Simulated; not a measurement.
```yaml
crystal:
  periodic: [false, false, false]
  atoms:
    - {symbol: C, position_ang: [0.403904, -1.179392, 1.231468]}
    - {symbol: B, position_ang: [0.610402, 0.207993, 0.528143]}
    - {symbol: C, position_ang: [0.918282, 0.159333, -1.007472]}
    - {symbol: O, position_ang: [0.474217, 1.402469, -1.619225]}
    - {symbol: C, position_ang: [-0.559394, 0.674693, -1.326582]}
    - {symbol: N, position_ang: [-0.922207, 0.746983, 0.137897]}
    - {symbol: H, position_ang: [0.078407, -1.281071, 2.158831]}
    - {symbol: H, position_ang: [1.327459, -1.846743, 1.234658]}
    - {symbol: H, position_ang: [-0.289273, -1.808109, 0.697296]}
    - {symbol: H, position_ang: [1.318017, 0.934231, 1.089706]}
    - {symbol: H, position_ang: [1.382298, -0.640174, -1.784673]}
    - {symbol: H, position_ang: [-1.365120, 0.358500, -2.072406]}
    - {symbol: H, position_ang: [-1.180457, 1.750125, 0.394965]}
    - {symbol: H, position_ang: [-1.838738, 0.232282, 0.437158]}
basis:
  gaussian: {orbitals: x2c-TZVPPall, nuclear_model: gaussian}
magnetization: {spin_polarized: true, initial_magnetization: 3}
hamiltonian: {xc: {name: r2SCAN50}}
output: {forces: true}
```

```sh
$ dft run in.yaml --threads 4 --pin off --events-out ev --progress --plain --max-ram 10444MiB
```

Shortened log:

```
Error: a molecule whose nuclei and cores have a total charge of 46 cannot have a net charge of 0 together with 3 unpaired electrons
```

**Question.** Something in this input is off. What?

**Answer.** The number of unpaired electrons doesn't fit the electron count. The program refused the input.
